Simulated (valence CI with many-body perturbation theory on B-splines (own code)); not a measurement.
## Bh74+: electric-dipole lines

Level of theory: valence CI with perturbative core correlation (CI+MBPT): five valence electrons over a frozen Dirac-Fock core [Ar] 3d10, radial functions for each j: 9 s, 9 p, 8 d, 6 f, 3 g, 1 h, with the one-electron correlation potential Σ1 (screened to all orders), the two-electron term Σ2, the three-electron term Σ3, Breit, model QED; selected single and double excitations, second order for the rest (own B-spline code, finite nucleus).

No measured spectrum was set against this ion. As an estimate, large intervals hold to a few tenths of a per cent, small ones and those within an open d or f shell to about a per cent. Among the levels kept, up to 560 cm⁻¹ of a level comes from second order outside the variational space, and about a tenth of that is noise between levels of different J, which matters for small intervals.

Lines 1 to 50 of 238 in falling wavelength, among levels below 1473.0 eV, chosen from the strongest by gf and those to the six lowest levels. Wavelengths and rates use the calculated energies. Electric multipoles are in the length gauge, E1 and E2 with the static RPA response of the core. Weak lines are less certain than strong ones. Lines between different terms over intervals too small for the method are left out, as are lines whose strength nearly cancels. The highest levels of a list are the least certain.

Levels are named by their leading jj configuration (3d3/2^4 stands for four electrons in 3d with j = 3/2), which in mixed levels can hold well under half, so a name can repeat and another be missing. Letters in brackets count levels of one name in rising energy.

| λ vac (nm) | Upper | Lower | A (s⁻¹) | log gf | Branch % |
| --- | --- | --- | --- | --- | --- |
| 7.832 | (4s 4p1/2^2 4p3/2 4d3/2) J=5/2 [a] | (4s^2 4p1/2 4p3/2 4d3/2) J=3/2 [b] | 9.66e+09 | -1.27 | 4.9 |
| 7.206 | (4s 4p1/2^2 4p3/2 4d3/2) J=7/2 | (4s^2 4p1/2 4p3/2 4d3/2) J=5/2 [b] | 2.57e+10 | -0.80 | 13.1 |
| 6.813 | (4s 4p1/2^2 4p3/2 4d3/2) J=3/2 [b] | (4s^2 4p1/2 4p3/2 4d3/2) J=1/2 [b] | 1.01e+10 | -1.55 | 0.1 |
| 6.797 | (4s 4p1/2^2 4p3/2^2) J=5/2 | (4s^2 4p1/2^2 4f5/2) J=5/2 | 8.97e+09 | -1.43 | 0.3 |
| 6.772 | (4s 4p1/2^2 4p3/2 4d3/2) J=3/2 [b] | (4s^2 4p1/2 4p3/2 4d3/2) J=3/2 [b] | 2.26e+10 | -1.21 | 0.3 |
| 6.705 | (4s 4p1/2^2 4p3/2 4d5/2) J=9/2 | (4s^2 4p1/2 4p3/2 4d5/2) J=9/2 | 2.81e+10 | -0.72 | 35.6 |
| 6.691 | (4s 4p1/2^2 4p3/2 4d5/2) J=7/2 [a] | (4s^2 4p1/2 4p3/2 4d5/2) J=7/2 [b] | 1.73e+10 | -1.03 | 0.7 |
| 6.597 | (4s 4p1/2^2 4p3/2 4d3/2) J=5/2 [a] | (4s^2 4p1/2 4p3/2 4d3/2) J=7/2 | 8.28e+09 | -1.49 | 4.2 |
| 6.575 | (4s 4p1/2^2 4p3/2 4d5/2) J=7/2 [a] | (4s^2 4p1/2 4p3/2 4d5/2) J=5/2 [b] | 2.41e+10 | -0.90 | 1.0 |
| 6.498 | (4s 4p1/2^2 4p3/2 4d3/2) J=1/2 [b] | (4s^2 4p1/2 4p3/2 4d3/2) J=1/2 [b] | 3.12e+10 | -1.40 | 0.2 |
| 6.423 | (4s 4p1/2^2 4p3/2^2) J=5/2 | (4s^2 4p1/2 4p3/2^2) J=5/2 | 2.29e+10 | -1.07 | 0.7 |
| 6.419 | (4s 4p1/2^2 4d3/2^2) J=3/2 | (4s^2 4p1/2 4d3/2^2) J=5/2 | 6.47e+10 | -0.80 | 26.3 |
| 6.367 | (4s 4p1/2^2 4p3/2 4d5/2) J=9/2 | (4s^2 4p1/2 4p3/2 4d5/2) J=7/2 [a] | 5.05e+10 | -0.51 | 63.9 |
| 6.363 | (4s 4p1/2^2 4p3/2 4d3/2) J=5/2 [b] | (4s^2 4p1/2 4p3/2 4d3/2) J=5/2 [b] | 2.38e+10 | -1.06 | 0.1 |
| 6.346 | (4s 4p1/2^2 4p3/2 4d3/2) J=5/2 [a] | (4s^2 4p1/2 4p3/2 4d3/2) J=3/2 [a] | 1.25e+10 | -1.34 | 6.4 |
| 6.340 | (4s 4p1/2^2 4p3/2 4d5/2) J=5/2 [a] | (4s^2 4p1/2 4p3/2 4d5/2) J=5/2 [a] | 3.95e+10 | -0.85 | 1.2 |
| 6.328 | (4s 4p1/2^2 4p3/2 4d5/2) J=7/2 [b] | (4s^2 4p1/2 4p3/2 4d5/2) J=7/2 [b] | 1.46e+10 | -1.16 | 0.1 |
| 6.318 | (4s 4p1/2^2 4p3/2 4d3/2) J=3/2 [a] | (4s^2 4p1/2 4p3/2 4d3/2) J=3/2 [a] | 3.04e+10 | -1.14 | 4.2 |
| 6.295 | (4s 4p1/2^2 4p3/2 4d3/2) J=1/2 [a] | (4s^2 4p1/2 4p3/2 4d3/2) J=1/2 [a] | 4.70e+10 | -1.25 | 33.5 |
| 6.288 | (4s 4p1/2^2 4p3/2 4d3/2) J=5/2 [a] | (4s^2 4p1/2 4p3/2 4d3/2) J=5/2 [a] | 3.97e+10 | -0.85 | 20.2 |
| 6.283 | (4s 4p1/2^2 4p3/2 4d3/2) J=7/2 | (4s^2 4p1/2 4p3/2 4d3/2) J=7/2 | 4.13e+10 | -0.71 | 21.0 |
| 6.261 | (4s 4p1/2^2 4p3/2 4d3/2) J=3/2 [a] | (4s^2 4p1/2 4p3/2 4d3/2) J=5/2 [a] | 3.35e+10 | -1.10 | 4.6 |
| 6.259 | (4s 4p1/2^2 4p3/2^2) J=5/2 | (4s^2 4p1/2 4p3/2^2) J=3/2 | 4.52e+10 | -0.80 | 1.4 |
| 6.236 | (4s 4p1/2^2 4p3/2 4d5/2) J=5/2 [a] | (4s^2 4p1/2 4p3/2 4d5/2) J=3/2 [a] | 5.02e+10 | -0.76 | 1.5 |
| 6.224 | (4s 4p1/2^2 4p3/2 4d5/2) J=7/2 [b] | (4s^2 4p1/2 4p3/2 4d5/2) J=5/2 [b] | 2.38e+10 | -0.96 | 0.2 |
| 6.162 | (4s 4p1/2^2 4p3/2 4d5/2) J=1/2 | (4s^2 4p1/2 4p3/2 4d5/2) J=3/2 [b] | 8.50e+10 | -1.01 | 4.1 |
| 6.114 | (4s 4p1/2^2 4p3/2 4d5/2) J=3/2 [b] | (4s^2 4p1/2 4p3/2 4d5/2) J=1/2 | 4.36e+10 | -1.01 | 0.4 |
| 6.085 | (4s 4p1/2^2 4p3/2^2) J=1/2 | (4s^2 4p1/2 4p3/2^2) J=1/2 | 1.02e+11 | -0.95 | 1.3 |
| 6.058 | (4s 4p1/2^2 4p3/2 4d5/2) J=3/2 [b] | (4s^2 4p1/2 4p3/2 4d5/2) J=3/2 [b] | 5.90e+10 | -0.89 | 0.5 |
| 6.015 | (4s 4p1/2^2 4p3/2 4d5/2) J=3/2 [a] | (4s^2 4p1/2 4p3/2 4d5/2) J=5/2 [a] | 7.58e+10 | -0.78 | 2.3 |
| 6.001 | (4s 4p1/2^2 4p3/2 4d3/2) J=7/2 | (4s^2 4p1/2 4p3/2 4d3/2) J=5/2 [a] | 9.00e+09 | -1.41 | 4.6 |
| 5.930 | (4s 4p1/2^2 4p3/2 4d5/2) J=7/2 [a] | (4s^2 4p1/2 4p3/2 4d5/2) J=9/2 | 3.45e+10 | -0.84 | 1.4 |
| 5.921 | (4s 4p1/2^2 4p3/2 4d5/2) J=3/2 [a] | (4s^2 4p1/2 4p3/2 4d5/2) J=3/2 [a] | 2.07e+10 | -1.36 | 0.6 |
| 5.909 | (4s 4p1/2^2 4p3/2^2) J=3/2 | (4s^2 4p1/2^2 4f5/2) J=5/2 | 3.51e+10 | -1.13 | 0.2 |
| 5.816 | (4s 4p1/2^2 4p3/2 4d5/2) J=5/2 [b] | (4s^2 4p1/2 4p3/2 4d5/2) J=7/2 [b] | 1.02e+11 | -0.51 | 0.9 |
| 5.728 | (4s 4p1/2^2 4p3/2 4d5/2) J=5/2 [b] | (4s^2 4p1/2 4p3/2 4d5/2) J=5/2 [b] | 3.62e+10 | -0.97 | 0.3 |
| 5.664 | (4s 4p1/2^2 4p3/2 4d5/2) J=7/2 [a] | (4s^2 4p1/2 4p3/2 4d5/2) J=7/2 [a] | 1.62e+10 | -1.21 | 0.7 |
| 5.643 | (4s 4p1/2^2 4p3/2 4d5/2) J=7/2 [b] | (4s^2 4p1/2 4p3/2 4d5/2) J=9/2 | 7.39e+10 | -0.55 | 0.7 |
| 5.632 | (4s 4p1/2^2 4p3/2 4d3/2) J=5/2 [b] | (4s^2 4p1/2 4p3/2 4d3/2) J=7/2 | 1.11e+11 | -0.50 | 0.7 |
| 5.632 | (4s 4p1/2^2 4p3/2 4d3/2) J=3/2 [b] | (4s^2 4p1/2 4p3/2 4d3/2) J=1/2 [a] | 1.92e+10 | -1.44 | 0.2 |
| 5.623 | (4s 4p1/2^2 4p3/2^2) J=3/2 | (4s^2 4p1/2 4p3/2^2) J=5/2 | 8.11e+10 | -0.81 | 0.6 |
| 5.586 | (4s 4p1/2^2 4p3/2 4d3/2) J=3/2 [b] | (4s^2 4p1/2 4p3/2 4d3/2) J=5/2 [a] | 6.13e+10 | -0.94 | 0.8 |
| 5.537 | (4s 4p1/2^2 4p3/2^2) J=1/2 | (4s^2 4p1/2 4p3/2^2) J=3/2 | 7.21e+08 | -3.18 | 0.0 |
| 5.497 | (4s 4p1/2^2 4p3/2^2) J=3/2 | (4s^2 4p1/2 4p3/2^2) J=3/2 | 3.92e+10 | -1.15 | 0.3 |
| 5.459 | (4s 4p1/2^2 4p3/2 4d5/2) J=3/2 [b] | (4s^2 4p1/2 4p3/2 4d5/2) J=5/2 [a] | 2.27e+10 | -1.39 | 0.2 |
| 5.448 | (4s 4p1/2^2 4p3/2 4d3/2) J=5/2 [b] | (4s^2 4p1/2 4p3/2 4d3/2) J=3/2 [a] | 1.03e+10 | -1.56 | 0.1 |
| 5.414 | (4s 4p1/2^2 4p3/2 4d3/2) J=1/2 [b] | (4s^2 4p1/2 4p3/2 4d3/2) J=3/2 [a] | 8.96e+10 | -1.10 | 0.7 |
| 5.401 | (4s 4p1/2^2 4p3/2 4d5/2) J=7/2 [b] | (4s^2 4p1/2 4p3/2 4d5/2) J=7/2 [a] | 3.49e+10 | -0.91 | 0.3 |
| 5.006 | (4s 4p1/2^2 4d3/2^2) J=3/2 | (4s 4p1/2^2 4p3/2 4d3/2) J=1/2 [b] | 2.17e+10 | -1.49 | 8.8 |
| 5.002 | (4s 4p1/2^2 4p3/2 4d3/2) J=5/2 [a] | (4s 4p1/2^2 4p3/2^2) J=3/2 | 1.98e+10 | -1.35 | 10.1 |

(1) How does gf follow from A for the line at 6.367 nm?

## Answers

(1) gf = 1.4992 × (2J+1)_upper × A / σ², with σ = 1570686 cm⁻¹ and 2J+1 = 10: gf = 0.307.

The run behind this took 5.8 min of wall time on one thread of AMD EPYC 7R43 (Zen 3). The host was shared with other jobs.
